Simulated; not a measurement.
The gradient vanishes at this geometry of C2H7NSi, reached from a start meant as C2H7NSi.

```xyz
11

H      1.4411     1.2751    -0.2557
N     -1.1718     0.6494     0.0494
C      1.2421    -0.7471    -0.6991
Si    -0.0014    -0.7871     0.6289
C      1.7665     0.4743    -0.9736
H      1.5095    -1.6297    -1.2764
H     -1.0850    -1.8053     0.8185
H      0.3356    -0.2032     1.9491
H     -0.5177     1.3826    -0.2491
H     -1.7263     0.3743    -0.7603
H     -1.7926     1.0167     0.7682
```
Charge 0, spin multiplicity 1.

Question: Is this stationary point a minimum or a saddle point for B3LYP (VWN5)/def2-TZVP, restricted? Give the evidence from the Hessian.

Answer: Minimum. Vibrational wavenumbers (cm⁻¹): 109, 176, 225, 309, 460, 503 (the lowest ones). Another start of this set ends 66.9 kcal/mol lower at this level (the intended structure, SMILES [H]/N=C\[SiH2]C; C1).
